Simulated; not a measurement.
W(C6H5NMe2)(CO)3 (C11H11NO3W), relaxed as a triplet with UKS PBE-D4/def2-SVP, starting from the PBE-D4/def2-SVP geometry of the neutral singlet. Force threshold 0.03 eV/Å.

In the def2 sets W takes a core potential; there is no spin–orbit coupling. The relaxation made no stability test and no search for a lower SCF solution. At PBE-D4/def2-SVP a singlet of charge 0 lies 2.31 eV below the triplet, each at its own geometry.

Start:

```xyz
27

W     1.250    0.886    0.344
C    -0.844   -0.475    0.236
N    -1.420   -1.124   -0.829
C    -2.198   -0.362   -1.795
C    -0.858   -2.393   -1.269
C    -1.149    0.908    0.527
C    -0.575    1.557    1.662
C     0.307    0.870    2.548
C     0.700   -0.453    2.197
C     0.137   -1.128    1.069
H    -3.021    0.188   -1.298
H    -1.573    0.365   -2.362
H    -2.658   -1.062   -2.516
H    -1.455   -2.776   -2.116
H    -0.902   -3.153   -0.462
H     0.199   -2.290   -1.604
H    -1.830    1.477   -0.114
H    -0.846    2.603    1.862
H     0.731    1.373    3.426
H     1.433   -0.988    2.817
H     0.459   -2.152    0.856
C     1.386    0.541   -1.600
O     1.346    0.269   -2.743
C     3.179    0.471    0.541
O     4.308    0.198    0.704
C     1.801    2.763    0.032
O     2.095    3.889   -0.114
```

```json
{"step": "1", "energy (eV)": "-21008.5282", "largest force component (eV/Å)": "1.381", "SCF passes": "41"}
{"step": "2", "energy (eV)": "-21008.7841", "largest force component (eV/Å)": "0.557", "SCF passes": "41"}
{"step": "3", "energy (eV)": "-21008.8396", "largest force component (eV/Å)": "0.543", "SCF passes": "36"}
{"step": "4", "energy (eV)": "-21008.8612", "largest force component (eV/Å)": "0.178", "SCF passes": "31"}
{"step": "5", "energy (eV)": "-21008.8670", "largest force component (eV/Å)": "0.089", "SCF passes": "32"}
{"step": "6", "energy (eV)": "-21008.8701", "largest force component (eV/Å)": "0.131", "SCF passes": "31"}
{"step": "7", "energy (eV)": "-21008.8753", "largest force component (eV/Å)": "0.269", "SCF passes": "36"}
{"step": "8", "energy (eV)": "-21008.8786", "largest force component (eV/Å)": "0.219", "SCF passes": "32"}
{"step": "9", "energy (eV)": "-21008.8825", "largest force component (eV/Å)": "0.129", "SCF passes": "35"}
{"step": "10", "energy (eV)": "-21008.8836", "largest force component (eV/Å)": "0.080", "SCF passes": "32"}
{"step": "11", "energy (eV)": "-21008.8845", "largest force component (eV/Å)": "0.156", "SCF passes": "35"}
{"step": "12", "energy (eV)": "-21008.8883", "largest force component (eV/Å)": "0.184", "SCF passes": "36"}
{"step": "13 (rejected)", "energy (eV)": "-21008.8878", "largest force component (eV/Å)": "0.410", "SCF passes": "35"}
{"step": "14 (rejected)", "energy (eV)": "-21008.8875", "largest force component (eV/Å)": "0.236", "SCF passes": "36"}
{"step": "15", "energy (eV)": "-21008.8944", "largest force component (eV/Å)": "0.087", "SCF passes": "29"}
{"step": "16", "energy (eV)": "-21008.9027", "largest force component (eV/Å)": "0.138", "SCF passes": "35"}
{"step": "17", "energy (eV)": "-21008.9100", "largest force component (eV/Å)": "0.228", "SCF passes": "36"}
{"step": "18", "energy (eV)": "-21008.9147", "largest force component (eV/Å)": "0.252", "SCF passes": "31"}
{"step": "19", "energy (eV)": "-21008.9179", "largest force component (eV/Å)": "0.289", "SCF passes": "31"}
{"step": "20", "energy (eV)": "-21008.9196", "largest force component (eV/Å)": "0.240", "SCF passes": "32"}
{"step": "21", "energy (eV)": "-21008.9205", "largest force component (eV/Å)": "0.119", "SCF passes": "31"}
{"step": "22", "energy (eV)": "-21008.9211", "largest force component (eV/Å)": "0.021", "SCF passes": "30"}
```

Force components are those of the run's own axes.

End:

```xyz
27

W     1.344    0.872    0.330
C    -0.772   -0.423    0.280
N    -1.306   -1.087   -0.796
C    -2.064   -0.354   -1.799
C    -0.720   -2.355   -1.199
C    -1.040    0.985    0.528
C    -0.884    1.519    1.886
C     0.033    0.907    2.731
C     0.690   -0.299    2.303
C     0.215   -1.025    1.130
H    -2.854    0.259   -1.322
H    -1.423    0.314   -2.419
H    -2.563   -1.076   -2.471
H    -1.291   -2.766   -2.052
H    -0.765   -3.096   -0.376
H     0.345   -2.241   -1.510
H    -1.674    1.540   -0.172
H    -1.362    2.472    2.149
H     0.285    1.344    3.708
H     1.428   -0.786    2.954
H     0.547   -2.057    0.974
C     1.390    0.738   -1.632
O     1.396    0.576   -2.796
C     3.102   -0.047    0.077
O     4.090   -0.633   -0.151
C     1.804    2.804   -0.040
O     2.049    3.916   -0.317
```

By distances, no bond broke or formed. The bond that changes most is W1–C7, from 2.35 to 2.79 Å (atoms count from 1).

No frequencies were taken in this run, so the end may be a saddle point.

Run time 1.8 min (2 threads of AMD EPYC 7R13 on a shared host and a share (18 GiB) of an NVIDIA H100 80GB HBM3).
